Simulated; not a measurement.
Species: Sg+. Configuration: [Rn] 5f14 6d3 7s2. Calculated with a radial shooting solver on a logarithmic mesh with Libxc functionals: Dirac Kohn-Sham, BLYP, spin-unpolarised, spherical densities, point nucleus; open shells are shared between the two j in proportion to 2j + 1.

X-ray form factor f0, the Fourier transform of the density (f0(0) = 105):

sin(theta)/lambda (1/angstrom)  f0 (electrons)
0.05                                   103.706
0.1                                    100.294
0.15                                    95.735
0.2                                     90.818
0.25                                    85.930
0.3                                     81.210
0.4                                     72.477
0.5                                     64.894
0.6                                     58.520
0.8                                     48.809
1                                       41.895
1.25                                    35.532
1.5                                     30.534
2                                       22.700

Time and hardware: the calculation behind this needed 0.31 s (wall time) on one thread (processor not recorded).
